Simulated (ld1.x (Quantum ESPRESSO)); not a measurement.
**Logarithmic derivatives: silicon (Si), ultrasoft**

```json
{"Element": "silicon", "Generator": "ld1.x (Quantum ESPRESSO) 7.5", "Type": "ultrasoft", "Functional": "PBEsol", "Relativity": "scalar-relativistic", "Frozen core": "[Ne]", "Valence charge": "4", "Reference configuration": "3s2 3p2", "Partial waves": "3s (bound): rcut 1.70, rcutus 2.15 bohr; 3s channel at 1.6 Ry: rcut 1.70, rcutus 2.15 bohr; 3p (bound): rcut 2.05, rcutus 2.45 bohr; 3p channel at 0.9 Ry: rcut 2.05, rcutus 2.45 bohr; 3d channel at 0.25 Ry: rc 1.95 bohr", "Local potential": "the d channel", "Core correction": "none", "Augmentation charge": "PSQ, radius 1.75 bohr"}
```

The phase is arctan(r·u′/u) with u = r·R(r), unwrapped; energies in Ry, scanned from -3 to 5 Ry. A pole is an energy at which the radial function vanishes at the test radius. The pseudo phase is shifted by a multiple of π to meet the all-electron one at the reference energy, and phase errors are pseudo minus all-electron; the curves can meet again beyond the range given. Levels narrower than the energy grid can be missing from the lists of poles.

```json
{"channel": "s", "radius (bohr)": "2.66", "reference energy (Ry)": "-0.79", "poles, all-electron": "0.06", "poles, pseudo": "0.06", "unbroken range about the reference energy with phases within 0.05 rad": "the whole range", "phase error 1 Ry above the reference energy (rad)": "-0.000"}
{"channel": "p", "radius (bohr)": "2.66", "reference energy (Ry)": "-0.30", "poles, all-electron": "0.90", "poles, pseudo": "0.90", "unbroken range about the reference energy with phases within 0.05 rad": "below 3.2", "phase error 1 Ry above the reference energy (rad)": "-0.000"}
{"channel": "d", "radius (bohr)": "2.66", "reference energy (Ry)": "0.25", "poles, all-electron": "1.92", "poles, pseudo": "1.93", "unbroken range about the reference energy with phases within 0.05 rad": "below 3.5", "phase error 1 Ry above the reference energy (rad)": "+0.002"}
```

Phases in the s channel:

```csv
E (Ry),all-electron,pseudo
-3.00,1.299,1.299
-2.52,1.252,1.252
-2.04,1.168,1.168
-1.56,0.964,0.964
-1.08,0.043,0.043
-0.60,-1.235,-1.235
-0.12,-1.518,-1.518
0.36,-1.635,-1.635
0.84,-1.717,-1.717
1.32,-1.799,-1.799
1.80,-1.913,-1.913
2.28,-2.131,-2.132
2.76,-2.723,-2.737
3.24,-3.801,-3.832
3.72,-4.282,-4.306
4.20,-4.463,-4.486
4.68,-4.555,-4.582
```

The run behind this needed 2.5 s of wall time on one thread (processor not recorded).
